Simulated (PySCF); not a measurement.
Predicted microwave data (PBE0/pcSseg-1 in PySCF (dipole) on a GFN2-xTB geometry, gas phase) for one isomer of C7H11NOSi:

* Rotational constants: A = 1613, B = 938.9, C = 624.8 MHz
* Dipole components: |μa| = 0.16 D, |μb| = 0.70 D, |μc| = 0.22 D
* Inertial defect: -42.65 u·Å²
* κ: -0.36

Question: Which structure is it? (One computed conformer of each.)
A. `[CH3:1][CH2:2][CH2:3]/[CH:4]=[CH:5]\[Si@@H:6]([C:7]#[N:8])[CH:9]=[O:10]` with C1–C2–C3–C4 64°, C2–C3–C4–C5 -126°, C4–C5–Si6–C7 53°, C5–Si6–C9–O10 13°
B. `[CH2:1]=[CH:2][C@@:3]1([C:4]#[N:5])[CH2:6][CH2:7][SiH2:8][O:9][CH2:10]1` with C1–C2–C3–C4 121°, C2–C3–C6–C7 59°, C3–C6–C7–Si8 55°, C6–C7–Si8–O9 -36°, C7–Si8–O9–C10 33°
C. `[CH2:1]=[C:2]1[CH2:3][C@:4]([C:5]#[N:6])([O:7][CH2:8][CH3:9])[SiH2:10]1` with C3–C4–O7–C8 -179°, C4–O7–C8–C9 172°
D. `[CH2:1]=[CH:2][c:3]1[cH:4][n:5][c:6]([CH2:7][CH2:8][SiH3:9])[o:10]1` with C1–C2–C3–C4 178°, N5–C6–C7–C8 -118°, C6–C7–C8–Si9 -58°
E. `[CH3:1][CH2:2][C:3]1=[CH:4][C:5]([NH:6][CH:7]=[O:8])=[CH:9][SiH2:10]1` with C1–C2–C3–C4 0°, C4–C5–N6–C7 0°, C5–N6–C7–O8 0°

Answer: D. It is C=Cc1cnc(CC[SiH3])o1, an asymmetric top, point group C1. The candidates at the same level (rigid rotor, commonest isotopes):

```csv
SMILES,A (MHz),B (MHz),C (MHz),μa (D),μb (D),μc (D),Δ (u·Å²),point group,rotor
C=Cc1cnc(CC[SiH3])o1,1613,938.9,624.8,0.16,0.70,0.22,-42.65,C1,asymmetric top
C=C[C@@]1(C#N)CC[SiH2]OC1,1850,909.2,843.6,3.14,0.37,1.74,-229.97,C1,asymmetric top
C=C1C[C@](C#N)(OCC)[SiH2]1,1698,786.0,671.1,0.94,3.31,0.42,-187.44,C1,asymmetric top
CCC1=CC(NC=O)=C[SiH2]1,1461,867.7,551.6,0.03,2.66,0.00,-12.15,Cs,asymmetric top
CCC/C=C\[Si@@H](C#N)C=O,1669,668.7,548.0,1.07,2.11,1.74,-136.32,C1,asymmetric top
```

`C=C1C[C@](C#N)(OCC)[SiH2]1` has B 16 % too low; `CCC/C=C\[Si@@H](C#N)C=O` has B 29 % too low; `CCC1=CC(NC=O)=C[SiH2]1` has C 12 % too low; `C=C[C@@]1(C#N)CC[SiH2]OC1` has C 35 % too high. No structure here is proved a minimum.

Cost: 5 timed runs behind this (PBE0/pcSseg-1 NMR shielding; inputs of 21 atoms) needed 40 s to 4 min of wall time each (median 2.1 min), on one thread of various Arm Neoverse and Intel Xeon processors. The hosts were shared with other jobs, which can slow a run.
